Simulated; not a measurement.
Values are calculated unless marked as measured or tabulated.
Orbital eigenvalues (eV) of neutral neptunium, [Rn] 5f4 6d1 7s2, of relativity; Dirac values are averaged over j with weights 2j + 1. Spin-unpolarised spherical Kohn-Sham, PBE, point nucleus unless stated (finite: rms radius 5.7436 fm), a radial shooting solver on a logarithmic mesh with Libxc functionals. A level marked "c x" has the speed of light scaled by that factor and shares open shells by 2j + 1; other Dirac levels either fill j = l - 1/2 first or share by 2j + 1.

shell       non-rel.
4p           -1014.0
4d           -770.91
4f           -433.96
5s           -250.08
5p           -199.37
5d           -110.70
6s           -36.920
6p           -22.835
5f           -11.140
6d           -3.7538
7s           -3.4669
7p (empty)   -1.4260

Give the values at the level "Dirac, 2j+1 shares, finite nucleus".

Answer. 
shell       Dirac, 2j+1 shares, finite nucleus  change of magnitude (%)
4p                                     -1124.1                   +10.86
4d                                     -758.07                    -1.67
4f                                     -394.79                    -9.03
5s                                     -323.86                   +29.50
5p                                     -221.72                   +11.21
5d                                     -104.13                    -5.93
6s                                     -49.579                   +34.29
6p                                     -24.846                    +8.81
5f                                     -4.1564                   -62.69
6d                                     -2.2882                   -39.04
7s                                     -4.3057                   +24.19
7p (empty)                             -1.2085                   -15.26

Of two timed runs behind this, the shorter needed 0.21 s of wall time and the longer 0.32 s, on one thread of Arm Neoverse N1. The hosts were shared, so the times are rough.
